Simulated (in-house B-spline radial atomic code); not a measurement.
Successive ionisation energies of plutonium; each step leads to the configuration of the next row (after the last: [Ar] 3d9). NIST's values go from ground level to ground level; the uncertainty of those that are theory runs from under 0.1 % in few-electron ions to several per cent in heavy many-electron ones. Computed with a radial B-spline atomic code at the basis-set limit: non-relativistic Hartree-Fock, average of the configuration, point nuclei.

This level leaves out relativity, spin-orbit splitting included, which matters for heavy ions.

```tsv
ion	configuration	ionisation energy (eV)	tabulated value (eV)	tabulated kind	computed minus tabulated (eV)	highest orbital	largest mean radius (bohr)
Pu56+	[Kr] 4d2	3387.2	3449	tabulated theory	-62	4d	0.31858
Pu57+	[Kr] 4d1	3464.8	3527	tabulated theory	-62	4d	0.3174
Pu58+	[Ar] 3d10 4s2 4p6	3757.1	3836	tabulated theory	-79	4p	0.31623
Pu59+	[Ar] 3d10 4s2 4p5	3831.1	3911	tabulated theory	-80	4p	0.31522
Pu60+	[Ar] 3d10 4s2 4p4	3905.5	3993	tabulated theory	-87	4p	0.31423
Pu61+	[Ar] 3d10 4s2 4p3	3980.3	4068	tabulated theory	-88	4p	0.31324
Pu62+	[Ar] 3d10 4s2 4p2	4055.6	4496	tabulated theory	-440	4p	0.31226
Pu63+	[Ar] 3d10 4s2 4p1	4131.3	4585	tabulated theory	-454	4p	0.31129
Pu64+	[Ar] 3d10 4s2	4313.8	4807	tabulated theory	-493	4s	0.31032
Pu65+	[Ar] 3d10 4s1	4392.2	4890	tabulated theory	-498	4s	0.30914
Pu66+	[Ar] 3d10	7857.7	7830	tabulated theory	28	3d	0.16243
```

(1) Where is the largest jump?

Answers

(1) From Pu65+ to Pu66+, by a factor of 1.79 (4392.2 to 7857.7 eV); the highest orbital goes from 4s to 3d.

Timing: 12 timed runs behind this took 0.04 to 0.07 s of wall time each (median 0.06 s), on one thread (processor not recorded).
